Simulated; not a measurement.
Reactions of C10H22O (`CCCCCCCCCCO`).

Program: an electronic-structure code. Geometries: PBE0-D4/def2-TZVP. ΔE: electronic, gas phase. CBS: MP2 limit from def2 TZ/QZ plus the TZ coupled-cluster correction, frozen cores. This one scheme is used for every species. Each species was taken in one conformer, which may not be the lowest.

```
                                                         reaction  CCSD/CBS(def2) (kJ/mol)  CCSD(T)/CBS(def2) (kJ/mol)
                  `CCCCCCCCCCO` + `CCCC` → `CCCCCCCCO` + `CCCCCC`                       11                          11
`CCCCCCCCCCO` + `C[Si](O)(F)Cl` → `CCO[Si](C)(F)Cl` + `CCCCCCCCO`                       46                          47
                    `CCCCCCCCCCO` + `CCO` → `CCCCCCCO` + `CCCCCO`                       -1                           0
                        `CCCCCCCCCCO` + CH₄ → `CCCCCCCO` + `CCCC`                        4                           7
                          `CCCCCCCCCCO` + H₂ → `CCCCCO` + `CCCCC`                      -67                         -60
                      `CCCCCCCCCCO` + `CC` → `CCCCCCCCO` + `CCCC`                        4                           6
                        `CCCCCCCCCCO` + H₂O → `CCCCCCCCO` + `CCO`                       53                          55
                          `CCCCCCCCCCO` + H₂ → `CCCCCCCO` + `CCC`                      -67                         -60
                         `CCCCCCCCCCO` + H₂ → `CCCCCCCCC` + CH₃OH                      -46                         -40
```

Largest T1 diagnostic: 0.010, for `CCO[Si](C)(F)Cl`.

Wall-clock times of runs on species here (2 to 33 atoms): PBE0-D4/def2-TZVP relaxation (17 runs), 0.15 to 93 s each on 2 to 10 threads, plus one NVIDIA H100 GPU for 8 of the runs; PBE0-D4/def2-TZVP vibrational analysis (9 runs), 0.15 s to 3.1 min each on 2 to 4 threads. The processor was AMD EPYC 7R13 (where recorded). Some hosts and some GPUs were shared, and the program was a development build.
